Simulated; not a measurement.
Neutral radon, 86 electrons, occupied as [Rn]. Method: scalar-relativistic Kohn-Sham, LDA (Slater exchange, Perdew-Wang correlation), spin-polarised, spherical densities, finite nucleus; Fermi nuclear charge, rms radius 5.6915 fm; computed with a radial shooting solver on a logarithmic mesh with Libxc functionals.

Normalised radial functions P(r) = r R(r), r in bohr:

```
   r/bohr * 7s (the largest magnitude, 0.4, reaches the edge; | marks zero)
 0.002216                             |*
 0.003638                             | *
 0.006023                             | *
  0.00997                             |*
  0.01637                             *
   0.0271                           * |
   0.0445                          *  |
  0.07367                             *
    0.121                             |   *
   0.2002                           * |
   0.3315                         *   |
   0.5443                             |      *
    0.901                            *|
     1.48                *            |
    2.449                             |   *
    4.022                             |                          *
    6.658                             |                         *
    11.02                             |          *
     18.1                             | *
```

7s (empty): eigenvalue -0.742 eV, 6 radial nodes at r = 0.0173, 0.0702, 0.180, 0.401, 0.886, 2.26 bohr, <r> = 6.33 bohr, 90 % of the charge inside 9.71 bohr.

Time and hardware: the calculation behind this took 6.5 s on one thread (processor not recorded).
